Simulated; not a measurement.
Stretching the O8–H9 bond in CH7BO (SMILES BC.O) (multiplicity 1 held, fragments rigid). Energies count from the point at 0.967 Å.
Geometry at that point (charge 0, multiplicity 1):
```xyz
10

B      0.6723    -0.2446    -0.2317
H      1.3179    -0.9794     0.4684
H      1.3260     0.5245    -0.8949
C     -0.6425    -0.8307    -0.9008
H     -1.2709    -0.0731    -1.3842
H     -1.2691    -1.3956    -0.2049
H     -0.3490    -1.5258    -1.6952
O      0.0480     0.8538     1.0272
H     -0.4528     1.5601     0.5970
H      0.8072     1.2659     1.4600
```

R- and RO- levels are restricted; in cc, def2 and unpolarised 6-31G sets they are followed outwards from rest. Unrestricted levels (U-) break spin symmetry where that is lower. Active spaces are followed from a long bond inwards. Curves can end on different states.

Frozen-core correlation.

Run with an electronic-structure code (Gaussian orbitals). Values without a source in brackets are computed.

Energies in kcal/mol.

```json
[
 {"R (Å)": "0.773", "U-PBE/cc-pVTZ": "36.5", "R-r2SCAN/cc-pVTZ": "34.6", "U-B3LYP/cc-pVTZ": "34.6", "R-wB97X-V/cc-pVTZ": "34.9", "CASSCF(4,3)/cc-pVTZ": "34.1", "SC-NEVPT2 on CASSCF(4,3)/cc-pVTZ": "37.5"},
 {"R (Å)": "0.870", "U-PBE/cc-pVTZ": "7.5", "R-r2SCAN/cc-pVTZ": "6.6", "U-B3LYP/cc-pVTZ": "6.6", "R-wB97X-V/cc-pVTZ": "6.6", "CASSCF(4,3)/cc-pVTZ": "6.3", "SC-NEVPT2 on CASSCF(4,3)/cc-pVTZ": "8.8"},
 {"R (Å)": "0.967", "U-PBE/cc-pVTZ": "0.0", "R-r2SCAN/cc-pVTZ": "0.0", "U-B3LYP/cc-pVTZ": "0.0", "R-wB97X-V/cc-pVTZ": "0.0", "CASSCF(4,3)/cc-pVTZ": "0.0", "SC-NEVPT2 on CASSCF(4,3)/cc-pVTZ": "0.0"},
 {"R (Å)": "1.064", "U-PBE/cc-pVTZ": "3.7", "R-r2SCAN/cc-pVTZ": "4.6", "U-B3LYP/cc-pVTZ": "4.5", "R-wB97X-V/cc-pVTZ": "4.8", "CASSCF(4,3)/cc-pVTZ": "4.7", "SC-NEVPT2 on CASSCF(4,3)/cc-pVTZ": "3.9"},
 {"R (Å)": "1.160", "U-PBE/cc-pVTZ": "12.9", "R-r2SCAN/cc-pVTZ": "14.6", "U-B3LYP/cc-pVTZ": "14.6", "R-wB97X-V/cc-pVTZ": "15.3", "CASSCF(4,3)/cc-pVTZ": "14.8", "SC-NEVPT2 on CASSCF(4,3)/cc-pVTZ": "13.9"},
 {"R (Å)": "1.305", "U-PBE/cc-pVTZ": "30.7", "R-r2SCAN/cc-pVTZ": "33.7", "U-B3LYP/cc-pVTZ": "33.8", "R-wB97X-V/cc-pVTZ": "35.4", "CASSCF(4,3)/cc-pVTZ": "33.4", "SC-NEVPT2 on CASSCF(4,3)/cc-pVTZ": "33.5"},
 {"R (Å)": "1.450", "U-PBE/cc-pVTZ": "48.9", "R-r2SCAN/cc-pVTZ": "53.2", "U-B3LYP/cc-pVTZ": "53.4", "R-wB97X-V/cc-pVTZ": "56.5", "CASSCF(4,3)/cc-pVTZ": "51.8", "SC-NEVPT2 on CASSCF(4,3)/cc-pVTZ": "53.9"},
 {"R (Å)": "1.692", "U-PBE/cc-pVTZ": "74.6", "R-r2SCAN/cc-pVTZ": "81.1", "U-B3LYP/cc-pVTZ": "81.8", "R-wB97X-V/cc-pVTZ": "88.4", "CASSCF(4,3)/cc-pVTZ": "76.3", "SC-NEVPT2 on CASSCF(4,3)/cc-pVTZ": "83.4"},
 {"R (Å)": "1.934", "U-PBE/cc-pVTZ": "90.1", "R-r2SCAN/cc-pVTZ": "101.7", "U-B3LYP/cc-pVTZ": "97.6", "R-wB97X-V/cc-pVTZ": "114.3", "CASSCF(4,3)/cc-pVTZ": "91.6", "SC-NEVPT2 on CASSCF(4,3)/cc-pVTZ": "103.7"},
 {"R (Å)": "2.224", "U-PBE/cc-pVTZ": "98.1", "R-r2SCAN/cc-pVTZ": "118.4", "U-B3LYP/cc-pVTZ": "105.6", "R-wB97X-V/cc-pVTZ": "137.9", "CASSCF(4,3)/cc-pVTZ": "100.4", "SC-NEVPT2 on CASSCF(4,3)/cc-pVTZ": "116.6"},
 {"R (Å)": "2.610", "U-PBE/cc-pVTZ": "101.9", "R-r2SCAN/cc-pVTZ": "132.0", "U-B3LYP/cc-pVTZ": "109.2", "R-wB97X-V/cc-pVTZ": "159.5", "CASSCF(4,3)/cc-pVTZ": "104.0", "SC-NEVPT2 on CASSCF(4,3)/cc-pVTZ": "122.4"},
 {"R (Å)": "3.094", "U-PBE/cc-pVTZ": "103.4", "R-r2SCAN/cc-pVTZ": "141.1", "U-B3LYP/cc-pVTZ": "110.5", "R-wB97X-V/cc-pVTZ": "176.8", "CASSCF(4,3)/cc-pVTZ": "104.8", "SC-NEVPT2 on CASSCF(4,3)/cc-pVTZ": "123.8"}
]
```

Doubts at one or more of the structures used: a spin-contaminated determinant (U-PBE/cc-pVTZ, U-B3LYP/cc-pVTZ); a restricted determinant that unrestricted orbitals would lower (R-r2SCAN/cc-pVTZ, R-wB97X-V/cc-pVTZ); active orbitals that take no part (CASSCF(4,3)/cc-pVTZ, SC-NEVPT2 on CASSCF(4,3)/cc-pVTZ).

The program is a quantum-chemistry and plane-wave code.
